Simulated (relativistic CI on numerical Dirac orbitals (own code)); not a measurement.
# Fr XXVIII: sensitivity of the levels to the model

Base calculation: Dirac-Coulomb-Breit CI, KLI orbitals optimised for each configuration, a model potential for QED, unscaled Slater integrals.

CI space (outside the closed core [Ar] 3d10 4s2): 4p⁶4d¹⁰4f¹⁴, 4p⁶4d¹⁰4f¹³5s, 4p⁶4d¹⁰4f¹²5s², 4p⁶4d¹⁰4f¹³5p, 4p⁶4d¹⁰4f¹²5s5p, 4p⁶4d¹⁰4f¹²5p², 4p⁶4d¹⁰4f¹²5s5d, 4p⁶4d¹⁰4f¹³5d, 4p⁶4d¹⁰4f¹²5p5d, 4p⁶4d⁹4f¹³5s², 4p⁶4d⁹4f¹⁴5s, 4p⁶4d¹⁰4f¹³5f, 4p⁶4d⁹4f¹³5s5p, 4p⁶4d¹⁰4f¹³6s, 4p⁶4d¹⁰4f¹²5d², 4p⁶4d¹⁰4f¹³6p, 4p⁶4d⁹4f¹⁴5p, 4p⁶4d⁹4f¹³5p², 4p⁶4d¹⁰4f¹³5g, 4p⁶4d⁹4f¹³5s5d, 4p⁶4d¹⁰4f¹³6d, 4p⁵4d¹⁰4f¹³5s², 4p⁶4d⁹4f¹³5p5d, 4p⁶4d¹⁰4f¹³6f, 4p⁶4d⁸4f¹⁴5s², 4p⁶4d⁹4f¹⁴5d, 4p⁶4d¹⁰4f¹³7s, 4p⁶4d¹⁰4f¹³7p, 4p⁵4d¹⁰4f¹³5s5p, 4p⁶4d⁸4f¹⁴5s5p, 4p⁶4d⁹4f¹³5d², 4p⁵4d¹⁰4f¹⁴5s, 4p⁶4d⁹4f¹⁴5f, 4p⁵4d¹⁰4f¹³5p², 4p⁶4d⁸4f¹⁴5p², 4p⁵4d¹⁰4f¹³5s5d. Levels of other configurations are missing.

Variants: (1) valence Slater integrals scaled by 0.9; (2) only the first 3 configurations; (3) non-relativistic limit. Shifts of the energy above 4p⁶4d¹⁰4f¹⁴ ¹S0, in cm⁻¹, for the lowest level and the first level of each name with at least 55 % of one term (blank where a level changes its place among those of its configuration and J or its character, or is not in the variant):

```csv
Level,Base,Δ(1),Δ(2),Δ(3)
4p⁶4d¹⁰4f¹⁴ ¹S0,0,0,0,0
4p⁶4d¹⁰4f¹³5s ³F°4,776618,+69,-225,+736898
4p⁶4d¹⁰4f¹³5s ³F°2,839478,+42,+15,+674038
4p⁶4d¹⁰4f¹³5p ³D3,1248903,+833,,+648100
4p⁶4d¹⁰4f¹³5p ³G3,1313121,+467,,+594695
4p⁶4d¹⁰4f¹²5s² ³H6,1609755,+4613,+10673,+1484195
4p⁶4d¹⁰4f¹²5s² ³F4,1621149,+3460,+12273,
4p⁶4d¹⁰4f¹³5p ³G5,1655417,+493,,+252399
4p⁶4d¹⁰4f¹²5s² ³H5,1669230,+4795,+10591,+1424720
4p⁶4d¹⁰4f¹³5p ³F4,1678880,-1939,,
4p⁶4d¹⁰4f¹²5s² ³F3,1685294,+3403,+12080,+1423986
4p⁶4d¹⁰4f¹³5p ³D1,1707136,+1756,,+189867
4p⁶4d¹⁰4f¹²5s² ³P0,1717582,-4358,+16510,+1450595
4p⁶4d¹⁰4f¹²5s² ³P2,1720004,+246,+13662,
4p⁶4d¹⁰4f¹²5s² ¹I6,1734546,-2004,+11405,+1431575
4p⁶4d¹⁰4f¹²5s² ³H4,1738855,+4167,+11272,
4p⁶4d¹⁰4f¹²5s² ³P1,1744909,-2197,+14875,+1423269
4p⁶4d¹⁰4f¹²5s² ¹S0,1865665,-8752,+19758,+1397085
```

At this charge transitions that keep the count of f electrons are usually good to a few per cent. Terms inside the open d or f shell come out 10 to 20 % too wide with unscaled integrals. Levels that differ in their count of f electrons can be misplaced by several ten thousand cm⁻¹, since the correlation energy of f electrons is missing or only estimated; rates across such gaps can be off by orders of magnitude.

Ionisation energy from one configuration of each of the two ions, the ground ones as tabulated or assumed: base 960.007 eV. The NIST ASD value (theoretical) is 910 ± 50 eV. The gap of more than 2 % comes from missing correlation, or from a tabulated value that is itself an estimate.

LS names give the leading component of a level, which can be under half, so a name can repeat, a term be missing and a line seem to break the LS rules.

Run times: 4 timed runs behind this needed 0.16 to 6.9 s of wall time each, on one thread (processor not recorded).
